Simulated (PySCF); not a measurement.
Here is a job for PySCF.
```python
from pyscf import gto, scf, mcscf
import numpy

mol = gto.Mole()
mol.atom = '''
    C     0.04765939    0.08243276   -0.05118241
    O     0.27214038    1.15850639   -0.57845970
    O    -1.15674511   -0.20174152    0.49367599
    H    -1.74941322    0.55735887    0.38773571
    C     0.98018779   -0.98897084    0.06432854
    H     0.69019151   -1.90286014    0.54732555
    H     1.96897649   -0.86938916   -0.33566831
'''
mol.basis = 'sto-3g'
mol.spin = 1
mol.verbose = 3
mol.build()

mf = scf.ROHF(mol)
mf.kernel()
mc = mcscf.CASSCF(mf, 4, 3)
mc.kernel()
occ = numpy.linalg.eigvalsh(mc.fcisolver.make_rdm1(mc.ci, mc.ncas, mc.nelecas))[::-1]
ss = mc.fcisolver.spin_square(mc.ci, mc.ncas, mc.nelecas)[0]
print('natural occupations', occ.round(4), ' <S^2>', round(ss, 4))
```

Problem. Predict the SCF-reference Mulliken (on the basis functions themselves) charges in atom order from CASSCF(3,4)/STO-3G (PySCF).

Solution. C1 0.31, O2 -0.27, O3 -0.31, H4 0.22, C5 -0.11, H6 0.09, H7 0.09

Problem. Predict the natural occupations of the active orbitals from CASSCF(3,4)/STO-3G.

Solution. 1.98, 1.00, 0.02, 0.00

Problem. Predict the number of basis functions from CASSCF(3,4)/STO-3G.

Solution. 23

Problem. What nuclear repulsion energy does CASSCF(3,4)/STO-3G give?

Solution. 113.9632 Eh

Problem. Give the SCF-reference dipole moment at the level CASSCF(3,4)/STO-3G.

Solution. 0.92 D

These values belong to the state on which the SCF converged, which isn't shown to be the lowest. The active space started from the default frontier orbitals, not from a chosen π set, and another start may give other natural occupations.
